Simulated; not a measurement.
Reaction (substitution at a C–S bond): `NCSS` + `CBS` → `CBSCN` + `SS`

Program: an electronic-structure code. Geometries: PBE0-D4/def2-TZVP. ΔE: electronic, gas phase. CBS: MP2 limit from def2 TZ/QZ plus the TZ coupled-cluster correction, frozen cores. This one scheme is used for every species. One conformer a species, not always the lowest.

`NCSS`:

Cartesian coordinates in Å:
```
N -0.092 0.788 1.188
C 0.785 0.032 0.364
S 0.494 0.078 -1.462
S -1.430 -0.580 -1.589
H -0.093 1.766 0.930
H -1.041 0.443 1.111
H 0.768 -1.016 0.666
H 1.812 0.397 0.454
H -1.203 -1.908 -1.662
```

`CBS`:

Cartesian coordinates in Å:
```
C -0.768 0.725 0.314
B 0.133 -0.392 -0.292
S 1.814 -0.575 0.272
H -1.667 0.274 0.750
H -1.132 1.377 -0.488
H -0.290 1.345 1.074
H -0.270 -1.140 -1.133
H 2.179 -1.614 -0.497
```

`CBSCN`:

Cartesian coordinates in Å:
```
C 0.966 1.549 1.707
B 0.294 0.820 0.504
S -0.767 -0.575 0.749
C -1.230 -1.056 -0.980
N -0.228 -1.701 -1.761
H 0.726 1.133 2.687
H 0.685 2.609 1.702
H 2.055 1.538 1.584
H 0.480 1.186 -0.626
H -1.560 -0.145 -1.478
H -2.092 -1.714 -0.863
H 0.102 -2.550 -1.320
H 0.569 -1.094 -1.904
```

`SS`:

Cartesian coordinates in Å:
```
S -1.033 -0.316 0.316
S 0.979 -0.554 0.029
H -1.014 0.912 0.869
H 1.068 -0.042 -1.214
```

| species | MP2/def2-QZVPP energy (Eh) |
| --- | --- |
| `NCSS` | -891.17997 |
| `CBS` | -463.57052 |
| `CBSCN` | -558.08025 |
| `SS` | -796.66350 |

Question: Work out ΔE.

Answer: ΔE = (-558.08025) + (-796.66350) − (-891.17997) − (-463.57052) = 0.00674 Eh = +17.7 kJ/mol. CCSD(T)/CBS gives +15.9 kJ/mol.

Largest T1 diagnostic among the species: 0.013.

Wall times of runs on species here (4 to 13 atoms): MP2/def2-QZVPP single point (3 runs), 12 to 21 s each on 2 to 4 threads; CCSD(T)/def2-QZVPP single point, 21 s on 2 threads; PBE0-D4/def2-TZVP relaxation (4 runs), 4.2 to 41 s each on 2 to 4 threads; PBE0-D4/def2-TZVP vibrational analysis (3 runs), 11 s to 2 min each on 2 threads. The processor was Arm Neoverse V2 (where recorded). Some hosts were shared, and the program was a development build.
